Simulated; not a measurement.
Reactions of C2H7BSe, SMILES `CB(C)[SeH]`.

Isolated molecules relaxed with PBE0-D4/def2-TZVP; ΔE leaves out vibrations. CBS: MP2 limit from def2 TZ/QZ plus the TZ coupled-cluster correction, frozen cores. This one scheme is used for every species. For Se, V outer-core shells are correlated without core-valence functions, which leaves a few kJ/mol of doubt a bond. Scalar relativity is left out up to krypton. Each species was taken in one conformer, which may not be the lowest.

Problem. Order these by ΔE at CCSD(T)/CBS, lowest first. (An estimate is asked.)
A. `CB(C)[SeH]` + `[O]=[V]([OH])([OH])[Cl]` → `CB(Cl)[SeH]` + `[CH3][V](=[O])([OH])[OH]`
B. `CB(C)[SeH]` + H–F → `CB(C)F` + H₂Se
C. `CB(C)[SeH]` + `C=C=N` → `C=C=NB(C)C` + H₂Se
D. `CB(C)[SeH]` + `CO[SiH2]F` → `F[SiH2]OC[SeH]` + `CBC`
E. `CB(C)[SeH]` + H₂S → `CB(C)S` + H₂Se
F. `CB(C)[SeH]` + `O=C=NB(Cl)Cl` → `CB(Cl)[SeH]` + `CB(Cl)N=C=O`
G. `CB(C)[SeH]` + `OC(S)S` → `OC(S)(S)[SeH]` + `CBC`

Solution. B (-60.9 kJ/mol), C (-27.2 kJ/mol), F (-17.3 kJ/mol), E (-3.4 kJ/mol), A (+82.0 kJ/mol), D (+130.2 kJ/mol), G (+144.5 kJ/mol).

Largest T1 diagnostic: 0.032, for `[O]=[V]([OH])([OH])[Cl]`, so its coupled-cluster energy is less sure.

Wall-clock times of runs on species here (2 to 14 atoms): PBE0-D4/def2-TZVP relaxation (18 runs), 0.6 s to 4.4 min each; PBE0-D4/def2-TZVP vibrational analysis (17 runs), 1.2 s to 8.5 min each. They ran on 2 to 4 threads of various AMD EPYC, Arm Neoverse and Intel Xeon processors (where recorded). Some hosts were shared, so the times are rough. The program was a development build.
